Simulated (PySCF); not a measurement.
## Electron correlation in At (astatine, neutral)

[Xe] 4f14 5d10 6s2 6p5, 2P determinant. Calculation: PySCF 2.14, in cc-pVTZ-PP with ECP60MDF; a scalar-relativistic core potential. Frozen: 5s2 5p6 5d10; 7 electrons correlated.

MP2 pair energies summed by pair of shells (mhartree):

| pair | energy | share (%) |
| --- | --- | --- |
| 6p-6p | -61.53 | 62.4 |
| 6s-6p | -31.70 | 32.1 |
| 6s-6s | -5.40 | 5.5 |

Total MP2 correlation energy: -98.63 mhartree.

Same-spin part -22.63 and opposite-spin part -76.01 mhartree; SCS-MP2 scales them by 1/3 and 6/5 to -98.75 mhartree.

```
  level  correlation energy (mhartree)
   CCSD                        -114.27
    (T)                          -3.13
CCSD(T)                        -117.40
```

Diagnostics: T1 = 0.0060, D1 = 0.0169, largest double amplitude 0.040.

Spin-orbit coupling, absent here, splits the open shell strongly.

Cost of the coupled-cluster step: 0.42 s of wall time on 1 thread of Neoverse-V2 (shared host), for 7 correlated electrons.

Iterations:

```
CC2 = 0
CCSD nocc = (np.int64(4), np.int64(3)), nmo = (30, 30)
frozen orbitals [[0, 1, 2, 3, 4, 5, 6, 7, 8], [0, 1, 2, 3, 4, 5, 6, 7, 8]]
max_cycle = 100
direct = 0
conv_tol = 1e-08
conv_tol_normt = 1e-06
diis_space = 8
diis_start_cycle = 0
Init t2, MP2 energy = -0.0986334930202717
Init E_corr(UCCSD) = -0.098633493023548
cycle = 1  E_corr(UCCSD) = -0.110726839729683  dE = -0.0120933467  norm(t1,t2) = 0.0381703
cycle = 2  E_corr(UCCSD) = -0.11326481794402  dE = -0.00253797821  norm(t1,t2) = 0.0116057
cycle = 3  E_corr(UCCSD) = -0.114297302892049  dE = -0.00103248495  norm(t1,t2) = 0.00437009
cycle = 4  E_corr(UCCSD) = -0.114266393617486  dE = 3.09092746e-05  norm(t1,t2) = 0.000489613
cycle = 5  E_corr(UCCSD) = -0.114265172708145  dE = 1.22090934e-06  norm(t1,t2) = 7.9632e-05
cycle = 6  E_corr(UCCSD) = -0.114265953695499  dE = -7.80987354e-07  norm(t1,t2) = 2.06087e-05
cycle = 7  E_corr(UCCSD) = -0.114265925867497  dE = 2.78280018e-08  norm(t1,t2) = 5.38758e-06
cycle = 8  E_corr(UCCSD) = -0.11426592749607  dE = -1.62857282e-09  norm(t1,t2) = 1.22806e-06
cycle = 9  E_corr(UCCSD) = -0.114265922019994  dE = 5.4760762e-09  norm(t1,t2) = 2.2061e-07
UCCSD converged
E(UCCSD) = -261.4743298708369  E_corr = -0.1142659220199936
UCCSD(T) correction = -0.00312799680354858
```
